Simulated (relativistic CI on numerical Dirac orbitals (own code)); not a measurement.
# Slater and spin-orbit integrals, Og13+

These numbers are calculated, not measured: Dirac-Coulomb-Breit CI, separate exchange-only KLI orbitals for each configuration, model QED (radiative potential, 1s self-energy scaled to tabulated hydrogen-like ionisation energies up to Z = 110 and extrapolated), unscaled Slater integrals (own radial code, finite nucleus).

Slater integrals F^k, G^k are unscaled and averaged over j, outside the closed core [Xe] 4f14 5d10 5f14; ζ comes from projecting the Hamiltonian with its Breit term on Σ l·s of the shell.

- 6s²6p⁶6d⁵: F^2(6d,6d) = 93329, F^4(6d,6d) = 64706, ζ(6d) = 27421 cm⁻¹; <r>(6d) = 1.158, <r^2>(6d) = 1.492 (bohr units).
- 6s²6p⁶6d⁴7s: F^2(6d,6d) = 93477, F^4(6d,6d) = 64801, ζ(6d) = 27720, G^2(6d,7s) = 45096 cm⁻¹; <r>(6d) = 1.155, <r^2>(6d) = 1.485, <r>(7s) = 1.478, <r^2>(7s) = 2.41 (bohr units).
- 6s²6p⁶6d⁴6f: F^2(6d,6d) = 93488, F^4(6d,6d) = 64806, ζ(6d) = 27815, F^2(6d,6f) = 75200, F^4(6d,6f) = 49849, G^1(6d,6f) = 84912, G^3(6d,6f) = 54382, G^5(6d,6f) = 39842, ζ(6f) = 2813.4 cm⁻¹; <r>(6d) = 1.155, <r^2>(6d) = 1.484, <r>(6f) = 1.473, <r^2>(6f) = 2.424 (bohr units).

Give the Racah parameters of the d shell in 6s²6p⁶6d⁵.

B = F²/49 − 5F⁴/441 = 1171 cm⁻¹ and C = 35F⁴/441 = 5135 cm⁻¹.

Averages of the first 10 configurations, taken without configuration mixing, which lowers the lowest level and can move excited configurations by several eV; other configurations of the list can lie among them:

```json
{"Configuration": "6s²6p⁶6d⁵", "Parity": "even", "States": "252", "Average energy above the lowest level (eV)": "18.4"}
{"Configuration": "6s²6p⁶6d⁴7s", "Parity": "even", "States": "420", "Average energy above the lowest level (eV)": "45.4"}
{"Configuration": "6s²6p⁶6d⁴6f", "Parity": "odd", "States": "2940", "Average energy above the lowest level (eV)": "92.3"}
{"Configuration": "6s²6p⁵6d⁶", "Parity": "odd", "States": "1260", "Average energy above the lowest level (eV)": "119.4"}
{"Configuration": "6s²6p⁶6d⁴7p", "Parity": "odd", "States": "1260", "Average energy above the lowest level (eV)": "81.8"}
{"Configuration": "6s²6p⁶6d³7s7p", "Parity": "odd", "States": "1440", "Average energy above the lowest level (eV)": "109.4"}
{"Configuration": "6s²6p⁶6d³6f7s", "Parity": "odd", "States": "3360", "Average energy above the lowest level (eV)": "120.6"}
{"Configuration": "6s²6p⁶6d⁴8s", "Parity": "even", "States": "420", "Average energy above the lowest level (eV)": "125.8"}
{"Configuration": "6s6p⁶6d⁶", "Parity": "even", "States": "420", "Average energy above the lowest level (eV)": "226.9"}
{"Configuration": "6s²6p⁶6d³7s²", "Parity": "even", "States": "120", "Average energy above the lowest level (eV)": "74.2"}
```

The calculation behind this took 2.7 s of wall time on one thread of Intel Xeon Platinum 8375C (Ice Lake). The host was shared with other jobs, which can slow a run.
